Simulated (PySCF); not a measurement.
# Electron correlation in Md⁷³⁺ (mendelevium, charge +73)

Starting occupation: [Ar] 3d10. Calculation: PySCF 2.14, in an even-tempered Gaussian basis (17 s from 9.7 bohr⁻², ratio 2.6; 15 p from 13 bohr⁻², ratio 2.6; 10 d from 13 bohr⁻², ratio 2.6; 5 f from 13 bohr⁻², ratio 2.8); X2C-1e with screened-nucleus spin-orbit coupling, Gaussian nucleus. Frozen: [Ar]; 10 electrons correlated; the 94 highest virtual spinors left out.

MP2 pair energies summed by pair of shells (mhartree):

```
       pair   energy  share (%)
3d3/2-3d5/2  -192.58       49.5
3d5/2-3d5/2  -136.96       35.2
3d3/2-3d3/2   -59.54       15.3
```

Total MP2 correlation energy: -389.07 mhartree.

The virtual space was cut to 70 spinors, which keep -384.40 of the -389.07 mhartree of MP2 correlation.

```json
{"level": "CCSD", "correlation energy (mhartree)": "-381.97"}
{"level": "(T)", "correlation energy (mhartree)": "-0.07"}
{"level": "CCSD(T)", "correlation energy (mhartree)": "-382.04"}
```

Diagnostics: T1 = 2.4e-05, largest double amplitude 0.003.

Cost of the coupled-cluster step: 62 s of wall time on 1 thread of Neoverse-V2 (shared host), for 10 occupied and 70 virtual spinors.

At this charge the one-electron X2C treatment keeps the bare 1/r₁₂, with no two-electron picture change or Breit term. The effect here is smaller than on the frozen 1s shell.
